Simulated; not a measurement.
Values are calculated unless marked as measured or tabulated.
K III, 17 electrons, occupied as [He] 2s2 2p5 3s2 3p5 4f1 (not the ground configuration).

Level of theory: scalar-relativistic Kohn-Sham, PW91, spin-polarised, spherical densities, finite nucleus; open shells are filled with parallel spins first; Fermi nuclear charge, rms radius 3.4349 fm (a radial shooting solver on a logarithmic mesh with Libxc functionals).

Energy parts (eV):
| part | energy |
|---|---|
| total | -16034.827 |
| kinetic | 16134.342 |
| electron-nucleus | -37392.419 |
| Hartree | 6075.589 |
| exchange-correlation | -852.339 |

Orbitals (lengths in bohr, moments of r in powers of bohr; r(max) is where P^2 peaks):
orbital  occ.  eigenvalue (eV)   <1/r>   r(max)
1s up       1        -3609.662   18.72  0.05302
1s down     1        -3606.752   18.73  0.05300
2s up       1        -419.7942   3.884   0.3141
2s down     1        -414.9855   3.870   0.3147
2p up       3        -350.1292   3.793   0.2576
2p down     2        -344.5449   3.780   0.2584
3s up       1         -72.3583   1.217    1.010
3s down     1         -70.5248   1.209    1.015
3p up       3         -54.3583   1.116    1.045
3p down     2         -52.5838   1.106    1.052
4f up       1          -6.4808  0.1998    5.167

The highest occupied level is 4f up at -6.481 eV. The density falls to 0.001 e/bohr^3 at r = 3.25 bohr. The electron density at the nucleus is 5244 e/bohr^3 (large components only). Spin moment in Bohr magnetons: 3.

Time and hardware: the calculation behind this took 0.24 s of wall time on one thread (processor not recorded).
